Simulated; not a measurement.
C3H3Cl, SMILES `C=C[C]Cl` (singlet; the order of the spin states depends on the level; C–C–C–Cl torsion 44°) (charge 0, multiplicity 1). This singlet lies 0.08 eV above the relaxed triplet at the level B3LYP/cc-pVTZ // PBE0-D3(BJ)/def2-TZVP; other levels give the other order.

Z-matrix (Å, degrees):
```
C
C 1 1.3432
H 2 1.0840 1 121.31
H 2 1.0840 3 117.50 1 174.89
H 1 1.0883 2 119.50 3 -0.19
C 1 1.4356 5 114.56 2 -164.58
Cl 6 1.6991 1 112.73 5 -152.16
```
Charge 0, spin multiplicity 1.

Frozen-core energies in 6-31g from the program at a geometry from PBE0-D3(BJ)/def2-TZVP; the HF reference has <S^2> = 0.00 (restricted, and unstable towards unrestricted orbitals) and the T1 diagnostic is 0.022.

```
level    energy (Ha)
-------  -----------
HF        -574.61231
MP2       -574.90046
CCSD      -574.93917
CCSD(T)   -574.95153
```

Q: Estimate the energies of CCSDT and CCSDT(Q), and give each level's difference from CCSDT(Q).

A: 
```csv
level,energy (Ha),difference from CCSDT(Q) (mHa)
MP2,-574.90046,53.14
CCSD,-574.93917,14.43
CCSD(T),-574.95153,2.07
CCSDT,-574.95282,0.78
CCSDT(Q),-574.95360,0.00
```
